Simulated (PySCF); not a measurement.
Caution: the restricted solution is unstable towards spin-unrestricted orbitals, so a lower, broken-symmetry PBE0 solution exists; the charges below are those of the restricted singlet. This singlet lies 0.28 eV below the relaxed triplet at the level composite: frozen-core CCSD(T) with HF/cc-pVQZ and the correlation energy extrapolated as X^-3 from cc-pVTZ and cc-pVQZ, plus CCSDT(Q) minus CCSD(T) in cc-pVDZ.

```xyz
3

C     -0.2928     0.5263     0.0000
Cl     1.2439    -0.1567     0.0000
H     -0.9511    -0.3696     0.0000
```

Charge 0, multiplicity 1.

Task: Give the Mulliken and meta-Löwdin atomic charges from PBE0-D3(BJ)/def2-TZVP run with PySCF.

Result: 
| atom | Mulliken (e) | meta-Löwdin (e) |
|---|---|---|
| C1 | -0.19 | -0.25 |
| Cl2 | 0.05 | 0.12 |
| H3 | 0.14 | 0.13 |
